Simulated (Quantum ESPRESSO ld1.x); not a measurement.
Input file for ld1.x (Quantum ESPRESSO 7.5):

```
 &input
    atom='Bk',
    iswitch=1,
    rel=1,
    lsd=1,
    dft='PW',
    config='[Rn] 5f7 5f2 7s2',
    prefix='ld1',
    max_out_wfc=37,
    file_charge='ld1.rho',
 /
```

Command: `OMP_NUM_THREADS=1 ld1.x < ld1.in > ld1.out`

Output (excerpt):

```
     Program LD1 v.7.5 starts

     --------------------------- All-electron run ----------------------------

     scalar relativistic calculation

     atomic number is 97.00
     dft =PW   lsd =1 sic =0 latt =0  beta=0.20 tr2=1.0E-14
     Exchange-correlation= PW
                           (   1   4   0   0   0   0   0)
     mesh =2149 r(mesh) = 100.41273 a.u. xmin = -8.00 dx = 0.00800
     1 Ry =  13.60569312 eV, c = 137.03599908

     n l     nl                  e(Ry)          e(Ha)          e(eV)
     1 0     1S 1( 1.00)     -9722.0323     -4861.0162   -132274.9881
     2 0     2S 1( 1.00)     -1855.5370      -927.7685    -25245.8671
     2 1     2P 1( 3.00)     -1509.2414      -754.6207    -20534.2757
     3 0     3S 1( 1.00)      -476.2824      -238.1412     -6480.1517
     3 1     3P 1( 3.00)      -381.4654      -190.7327     -5190.1013
     4 0     4S 1( 1.00)      -124.9387       -62.4693     -1699.8776
     4 1     4P 1( 3.00)       -94.0649       -47.0324     -1279.8180
     3 2     3D 1( 5.00)      -306.3190      -153.1595     -4167.6818
     5 0     5S 1( 1.00)       -28.4099       -14.2050      -386.5365
     5 1     5P 1( 3.00)       -18.6078        -9.3039      -253.1717
     4 2     4D 1( 5.00)       -65.4977       -32.7489      -891.1421
     6 0     6S 1( 1.00)        -4.0967        -2.0484       -55.7389
     5 2     5D 1( 5.00)        -8.9993        -4.4997      -122.4423
     4 3     4F 1( 7.00)       -36.0425       -18.0213      -490.3835
     6 1     6P 1( 3.00)        -1.8141        -0.9070       -24.6815
     5 3     5F 1( 7.00)        -0.3504        -0.1752        -4.7680
     5 3     5F 2( 2.00)        -0.1648        -0.0824        -2.2419
     7 0     7S 1( 1.00)        -0.3127        -0.1563        -4.2540
     1 0     1S 2( 1.00)     -9722.0324     -4861.0162   -132274.9888
     2 0     2S 2( 1.00)     -1855.5344      -927.7672    -25245.8318
     2 1     2P 2( 3.00)     -1509.2390      -754.6195    -20534.2421
     3 0     3S 2( 1.00)      -476.2397      -238.1199     -6479.5716
     3 1     3P 2( 3.00)      -381.4209      -190.7104     -5189.4956
     4 0     4S 2( 1.00)      -124.9070       -62.4535     -1699.4463
     4 1     4P 2( 3.00)       -94.0355       -47.0178     -1279.4182
     3 2     3D 2( 5.00)      -306.2828      -153.1414     -4167.1892
     5 0     5S 2( 1.00)       -28.2726       -14.1363      -384.6686
     5 1     5P 2( 3.00)       -18.4369        -9.2184      -250.8467
     4 2     4D 2( 5.00)       -65.4654       -32.7327      -890.7019
     6 0     6S 2( 1.00)        -3.9155        -1.9578       -53.2736
     5 2     5D 2( 5.00)        -8.8015        -4.4008      -119.7507
     4 3     4F 2( 7.00)       -35.9975       -17.9987      -489.7707
     6 1     6P 2( 3.00)        -1.6828        -0.8414       -22.8957
     7 0     7S 2( 1.00)        -0.2939        -0.1469        -3.9982

     final scf error:  9.1E-15 reached in  28 iterations

     Etot =  -64123.849703 Ry,  -32061.924851 Ha, -872449.420921 eV
     Total magnetization:    5.00 Bohr mag.

     Ekin =   77429.247998 Ry,   38714.623999 Ha, 1053478.587011 eV
     Encl = -164231.891658 Ry,  -82115.945829 Ha,-2234488.718914 eV
     Eh   =   23688.562857 Ry,   11844.281428 Ha,  322299.316751 eV
     Exc  =   -1009.768899 Ry,    -504.884450 Ha,  -13738.605769 eV
```

Run on one thread of a shared host, so times are rough (Intel(R) Xeon(R) Processor @ 2.60GHz): 1.1 s of CPU time, 1.1 s wall, 28 iterations on 2149 mesh points.
